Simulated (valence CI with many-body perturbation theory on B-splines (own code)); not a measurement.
# Level structure of Es⁸⁶⁺

Method: configuration interaction combined with many-body perturbation theory (CI+MBPT): three valence electrons over a frozen Dirac-Fock core [Ne], a basis of 11 s, 11 p, 9 d, 7 f, 5 g, 2 h, 1 i functions for each j, with the one-electron correlation potential Σ1, the two-electron term Σ2, the three-electron term Σ3, Breit, model QED; selected CI, second order for the rest (own B-spline code, finite nucleus).

No measured spectrum was set against this ion. As an estimate, large intervals hold to a few tenths of a per cent, small ones and those within an open d or f shell to about a per cent.

Levels 1 to 45 of 70, with energies above the lowest level, (3s^2 3p1/2) J=1/2. "Leading %" is the weight of the configuration and term that name the level; weights of strongly mixed levels are sums over their largest components and can fall short. In the jj column 3d3/2^4 stands for four electrons in 3d with j = 3/2. Lifetimes count E1, E2, E3, M1 and M2 decay at the calculated energies, and are blank where another channel may lead or the interval is too uncertain; long ones can be off by a factor of two.

| No. | Configuration | Term | J | E (eV) | Leading % | Second component | Leading jj | Lifetime |
| --- | --- | --- | --- | --- | --- | --- | --- | --- |
| 1 | 3s2 3p | 2P° | 1/2 | 0.0 | 100 |  | 3s^2 3p1/2 (100 %) |  |
| 2 | 3s 3p2 | 4P | 1/2 | 276.4 | 47 | 32 % 3s 3p2 2S | 3s 3p1/2^2 (100 %) | 11.2 ps |
| 3 | 3s2 3p | 2P° | 3/2 | 1539.6 | 99 |  | 3s^2 3p3/2 (99 %) | 30.1 ps |
| 4 | 3s 3p2 | 4P | 3/2 | 1768.1 | 85 | 11 % 3s 3p2 2D | 3s 3p1/2 3p3/2 (98 %) | 3.48 ps |
| 5 | 3s 3p2 | 2D | 5/2 | 1795.7 | 65 | 35 % 3s 3p2 4P | 3s 3p1/2 3p3/2 (99 %) | 27.6 ps |
| 6 | 3s 3p2 | 2D | 3/2 | 1817.5 | 35 | 32 % 3s2 3d 2D | 3s 3p1/2 3p3/2 (67 %) | 169 fs |
| 7 | 3s 3p2 | 2P | 1/2 | 1839.8 | 68 | 32 % 3s 3p2 4P | 3s 3p1/2 3p3/2 (100 %) | 21.3 fs |
| 8 | 3s2 3d | 2D | 3/2 | 1888.5 | 65 | 22 % 3s 3p2 2D | 3s^2 3d3/2 (65 %) | 14.9 fs |
| 9 | 3s 3p 3d | 4F° | 3/2 | 2070.0 | 64 | 13 % 3s 3p 3d 2D° | 3s 3p1/2 3d3/2 (91 %) | 6.73 ps |
| 10 | 3s 3p 3d | 2F° | 5/2 | 2100.0 | 37 | 37 % 3s 3p 3d 4F° | 3s 3p1/2 3d3/2 (100 %) | 16.0 ps |
| 11 | 3p3 | 2P° | 3/2 | 2100.1 | 31 | 18 % 3p3 2D° | 3p1/2^2 3p3/2 (63 %) | 263 fs |
| 12 | 3s 3p 3d | 4D° | 1/2 | 2142.2 | 53 | 42 % 3s 3p 3d 2P° | 3s 3p1/2 3d3/2 (100 %) | 28.3 fs |
| 13 | 3s 3p 3d | 4D° | 3/2 | 2162.2 | 22 | 21 % 3s 3p 3d 2P° | 3s 3p1/2 3d3/2 (72 %) | 15.3 fs |
| 14 | 3s2 3d | 2D | 5/2 | 2179.1 | 99 |  | 3s^2 3d5/2 (99 %) | 722 fs |
| 15 | 3p2 3d | 2D | 3/2 | 2402.8 | 43 | 32 % 3p2 3d 4F | 3p1/2^2 3d3/2 (99 %) | 3.25 ps |
| 16 | 3s 3p 3d | 4P° | 5/2 | 2413.0 | 38 | 32 % 3s 3p 3d 4D° | 3s 3p1/2 3d5/2 (100 %) | 749 fs |
| 17 | 3s 3p 3d | 2F° | 7/2 | 2436.3 | 41 | 36 % 3s 3p 3d 4F° | 3s 3p1/2 3d5/2 (100 %) | 864 fs |
| 18 | 3s 3p 3d | 2F° | 5/2 | 2451.1 | 49 | 24 % 3s 3p 3d 2D° | 3s 3p1/2 3d5/2 (100 %) | 794 fs |
| 19 | 3s 3p 3d | 2P° | 3/2 | 2455.3 | 39 | 31 % 3s 3p 3d 2D° | 3s 3p1/2 3d5/2 (98 %) | 378 fs |
| 20 | 3p2 3d | 2D | 5/2 | 2740.7 | 37 | 18 % 3p2 3d 4D | 3p1/2^2 3d5/2 (99 %) | 734 fs |
| 21 | 3s 3p2 | 4P | 5/2 | 3323.4 | 65 | 35 % 3s 3p2 2D | 3s 3p3/2^2 (100 %) | 88.6 fs |
| 22 | 3s 3p2 | 2S | 1/2 | 3378.8 | 67 | 21 % 3s 3p2 4P | 3s 3p3/2^2 (99 %) | 29.2 fs |
| 23 | 3s 3p2 | 2P | 3/2 | 3389.2 | 57 | 32 % 3s 3p2 2D | 3s 3p3/2^2 (99 %) | 14.4 fs |
| 24 | 3p3 | 2D° | 5/2 | 3609.3 | 45 | 21 % 3s 3p 3d 4D° | 3s 3p3/2 3d3/2 (55 %) | 74.4 fs |
| 25 | 3p3 | 4S° | 3/2 | 3624.8 | 38 | 31 % 3p3 2D° | 3p1/2 3p3/2^2 (69 %) | 28.8 fs |
| 26 | 3s 3p 3d | 4P° | 1/2 | 3640.6 | 75 | 10 % 3p3 2P° | 3s 3p3/2 3d3/2 (90 %) | 35.3 fs |
| 27 | 3s 3p 3d | 4D° | 3/2 | 3643.5 | 35 | 21 % 3s 3p 3d 4P° | 3s 3p3/2 3d3/2 (78 %) | 18.7 fs |
| 28 | 3s 3p 3d | 2F° | 7/2 | 3651.2 | 47 | 42 % 3s 3p 3d 4F° | 3s 3p3/2 3d3/2 (99 %) | 39.0 fs |
| 29 | 3p3 | 2P° | 1/2 | 3652.5 | 62 | 17 % 3s 3p 3d 2P° | 3p1/2 3p3/2^2 (62 %) | 27.3 fs |
| 30 | 3p3 | 2D° | 5/2 | 3657.9 | 34 | 23 % 3s 3p 3d 4F° | 3s 3p3/2 3d3/2 (64 %) | 18.3 fs |
| 31 | 3s 3p 3d | 2D° | 3/2 | 3697.7 | 55 | 16 % 3s 3p 3d 4P° | 3s 3p3/2 3d3/2 (91 %) | 12.8 fs |
| 32 | 3s 3p 3d | 2F° | 5/2 | 3713.2 | 50 | 19 % 3p3 2D° | 3s 3p3/2 3d3/2 (80 %) | 10.7 fs |
| 33 | 3s 3p 3d | 2P° | 1/2 | 3725.9 | 50 | 26 % 3p3 2P° | 3s 3p3/2 3d3/2 (73 %) | 9.94 fs |
| 34 | 3p2 3d | 2F | 5/2 | 3898.8 | 44 | 32 % 3p2 3d 4F | 3p1/2 3p3/2 3d3/2 (86 %) | 61.8 fs |
| 35 | 3p2 3d | 4F | 3/2 | 3912.6 | 41 | 25 % 3p2 3d 4D | 3p1/2 3p3/2 3d3/2 (97 %) | 34.5 fs |
| 36 | 3p2 3d | 4D | 1/2 | 3917.6 | 80 | 16 % 3p2 3d 2P | 3p1/2 3p3/2 3d3/2 (99 %) | 28.4 fs |
| 37 | 3s 3p 3d | 4F° | 9/2 | 3922.9 | 100 |  | 3s 3p3/2 3d5/2 (100 %) | 57.9 ps |
| 38 | 3p2 3d | 2G | 7/2 | 3925.0 | 57 | 25 % 3p2 3d 2F | 3p1/2 3p3/2 3d3/2 (99 %) | 31.8 fs |
| 39 | 3s 3d2 | 4F | 3/2 | 3951.4 | 34 | 16 % 3p2 3d 2D | 3s 3d3/2^2 (52 %) | 20.2 fs |
| 40 | 3s 3p 3d | 2D° | 5/2 | 3954.7 | 44 | 39 % 3s 3p 3d 4P° | 3s 3p3/2 3d5/2 (99 %) | 133 fs |
| 41 | 3p2 3d | 2D | 5/2 | 3956.0 | 24 | 24 % 3p2 3d 4F | 3p1/2 3p3/2 3d3/2 (74 %) | 22.5 fs |
| 42 | 3p2 3d | 2P | 1/2 | 3962.2 | 26 | 26 % 3p2 3d 4P | 3p1/2 3p3/2 3d3/2 (74 %) | 29.0 fs |
| 43 | 3s 3p 3d | 4D° | 7/2 | 3965.3 | 48 | 41 % 3s 3p 3d 2F° | 3s 3p3/2 3d5/2 (99 %) | 358 fs |
| 44 | 3s 3p 3d | 2D° | 3/2 | 3972.9 | 45 | 35 % 3s 3p 3d 2P° | 3s 3p3/2 3d5/2 (98 %) | 170 fs |
| 45 | 3s 3d2 | 4F | 3/2 | 3986.0 | 36 | 23 % 3p2 3d 2D | 3p1/2 3p3/2 3d3/2 (54 %) | 13.1 fs |

The ionisation energy to 3s2 1S_0 of the next ion comes out as 14027 eV (NIST: 14030 ± 240 eV (theoretical)). All 70 levels together are meant to be complete up to 4450.2 eV.

Timing: the run behind this took 95 s on one thread of AMD EPYC 7B13 (Zen 3). The host was shared, so the time is rough.
